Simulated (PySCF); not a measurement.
A side-by-side comparison of computed properties.

First species: C3H11FSi2.
SMILES: `FCCC([SiH3])[SiH3]`

Second species: C6H3FN2S.
Bonds: F1–C2, C2–C3 (aromatic), C3–C4 (aromatic), C4–C5 (aromatic), C5–S6 (aromatic), S6–N7 (aromatic), N7–N8 (aromatic), N8–C9 (aromatic), C9–C10 (aromatic), C2–C10 (aromatic), C5–C9 (aromatic). Hydrogens: H11 on C3; H12 on C4; H13 on C10.

Levels: CAM-B3LYP/def2-SVPD for dipole moment, HOMO energy, LUMO energy, HOMO–LUMO gap, static isotropic polarisability and electronic spatial extent ⟨r²⟩ about the centre of nuclear charge; TDDFT CAM-B3LYP/def2-SVPD for lowest singlet excitation; TDA CAM-B3LYP/def2-SVPD for lowest triplet excitation (Tamm–Dancoff); GFN2-xTB for rotational constant A and rotational constant C. Geometries: GFN2-xTB. Each structure is a single optimised conformer of the isolated species, non-relativistic unless stated; the electronic structure was computed with PySCF and density fitting.

The conformers computed, where there is a choice (atom-mapped SMILES and torsion angles):
- `[F:1][CH2:2][CH2:3][CH:4]([SiH3:5])[SiH3:6]`: F1–C2–C3–C4 75°, C2–C3–C4–Si5 -57°

Values for the first species:

* Dipole moment: 2.04 D
* HOMO energy: -9.56 eV
* LUMO energy: 1.03 eV
* HOMO–LUMO gap: 10.59 eV
* Lowest singlet excitation: 7.61 eV
* Lowest triplet excitation (Tamm–Dancoff): 7.24 eV
* Static isotropic polarisability: 91.1 au
* Electronic spatial extent ⟨r²⟩ about the centre of nuclear charge: 1157 bohr²
* Rotational constant A: 3.170 GHz
* Rotational constant C: 1.031 GHz

(1) Estimate the same properties for the second species, and the change in each.

## Answers

(1) 
```csv
property,first,second,second less first
dipole moment,2.04 D,3.30 D,+1.26 D
HOMO energy,-9.56 eV,-8.63 eV,+0.93 eV
LUMO energy,1.03 eV,-1.14 eV,-2.17 eV
HOMO–LUMO gap,10.59 eV,7.49 eV,-3.10 eV
lowest singlet excitation,7.61 eV,3.88 eV,-3.73 eV
lowest triplet excitation (Tamm–Dancoff),7.24 eV,3.09 eV,-4.15 eV
static isotropic polarisability,91.1 au,97.8 au,+6.7 au
electronic spatial extent ⟨r²⟩ about the centre of nuclear charge,1157 bohr²,1530 bohr²,+373 bohr²
rotational constant A,3.170 GHz,3.172 GHz,+0.002 GHz
rotational constant C,1.031 GHz,0.662 GHz,-0.369 GHz
```

On the first: In wavenumbers S1 is 61400 cm⁻¹ (1 eV = 8065.54 cm⁻¹). No computed singlet falls in the visible range (750 to 380 nm, 1.65 to 3.26 eV); S1 lies 4.35 eV above its blue end.

On the second: The polarisability is 14.50 Å³ as a volume (1 au = 0.148185 Å³), or 1.25 au for each of the 78 electrons. The vertical singlet–triplet gap S1 − T1 is 0.79 eV (TDDFT singlet less Tamm–Dancoff triplet; S1: HOMO−1→LUMO, weight 0.91; T1: HOMO−1→LUMO, weight 0.83).

Of two timed runs behind this (TDDFT CAM-B3LYP/def2-SVPD; inputs of 13 to 17 atoms), the shorter took 60 s of wall time and the longer 2 min, on one thread of Arm Neoverse V2 (where recorded). Some hosts were shared with other jobs, which can slow a run.
